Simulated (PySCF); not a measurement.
PySCF 2.14.0 with density-fitted response routines calculation with structure optimised with GFN2-xTB and shieldings: GIAO PBE0/pcSseg-1; one conformer, fast rotation and ring inversion assumed for equivalent nuclei, gas phase, non-relativistic Hamiltonian.

References, each an isolated molecule treated in the same way: ¹H and ¹³C against TMS. Shifts are as computed. Against solution values, carbons near 30 ppm lie about +3 ppm off and those near 130 ppm about +5 ppm; carbons on Cl a further +6 ppm. Of 1211 compounds with measured shifts, 218 miss one by over three times the rms of a fit or turn the order of signals round; such compounds aren't used in these exercises. Carbons bonded to Cl come out too deshielded. OH and NH positions are gas-phase values without hydrogen bonding to other molecules.

**Question.** Order these molecules by the shift of their most deshielded carbon-bound hydrogen, lowest δ first.
A. COc1cccc(C(=O)F)c1
B. F[C@@H]1C=CCC=C1C(F)(F)F
C. CCNC
D. Clc1cpco1
E. CN(C)C
F. C#CC(=C)[C@@H](Cl)C(F)(F)F

**Answer.** E (2.13 ppm, hydrogen on a methyl carbon bonded to N), C (2.63 ppm, hydrogen on a methyl carbon bonded to N), F (6.19 ppm, hydrogen on a terminal =CH2 carbon), B (7.07 ppm, hydrogen on an alkene CH), A (8.01 ppm, hydrogen on an aromatic CH), D (8.84 ppm, hydrogen on an aromatic CH next to the ring oxygen).

**Question.** Order these molecules by the shift of their most shielded carbon, lowest δ first.
A. CN(C)C
B. Clc1cpco1
C. COc1cccc(C(=O)F)c1
D. F[C@@H]1C=CCC=C1C(F)(F)F
E. CCNC

**Answer.** E (18.3 ppm, methyl carbon), D (31.8 ppm, allylic sp3 CH2), A (48.9 ppm, methyl carbon bonded to N), C (56.3 ppm, methyl carbon bonded to O), B (126.8 ppm, aromatic CH).

**Question.** How many ¹³C and ¹H signals does each give (equivalence by symmetry and fast rotation, but not about amide C–N or C=N bonds)? `F[C@@H]1C=CCC=C1C(F)(F)F`, `Clc1cpco1`, `CN(C)C`, `CCNC`, `COc1cccc(C(=O)F)c1`, `C#CC(=C)[C@@H](Cl)C(F)(F)F`

**Answer.** F[C@@H]1C=CCC=C1C(F)(F)F: 7 C, 6 H; Clc1cpco1: 3 C, 2 H; CN(C)C: 1 C, 1 H; CCNC: 3 C, 4 H; COc1cccc(C(=O)F)c1: 8 C, 5 H; C#CC(=C)[C@@H](Cl)C(F)(F)F: 6 C, 4 H.

Timing: 6 timed runs behind this (PBE0/pcSseg-1 NMR shielding; inputs of 8 to 18 atoms) took 7.9 to 50 s of wall time each (median 24 s), on one thread of Arm Neoverse V1 or Intel Xeon Platinum 8488C (where recorded). Some hosts were shared, so the times are rough.
